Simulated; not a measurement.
Kinetic energies: the exact non-interacting value of the Kohn-Sham orbitals and orbital-free approximations, as 100 (|E| - |E exact|)/|E exact|, negative where the magnitude is too small. Species: Zn2+ [Ar] 3d10; Dy64+ [He]. Method: non-relativistic Kohn-Sham, r2SCAN, spin-polarised, spherical densities, point nucleus; meta-GGA in the generalised Kohn-Sham scheme; computed with a radial shooting solver on a logarithmic mesh with Libxc functionals. Every spin shell is full or empty, so the densities are truly spherical. Functionals are evaluated on that one density, not self-consistently.

functional          Zn2+    Dy64+
exact (hartree)  1777.21  4314.87
Thomas-Fermi       -6.33    -8.26
TF + vW           +43.08   +91.74
TF + vW/9          -0.84    +2.85
LC94               -0.09    +2.33
APBEK              0.00    +2.17
revAPBEK           +0.25    +3.07
Pearson            -1.28    -2.25
LKT               +23.42   +62.74
PG1               +18.56   +55.43
DePristo-Kress     -0.17    +3.05

Time and hardware: of two timed runs behind this, the shorter needed 0.06 s of wall time and the longer 0.15 s, on one thread (processor not recorded).
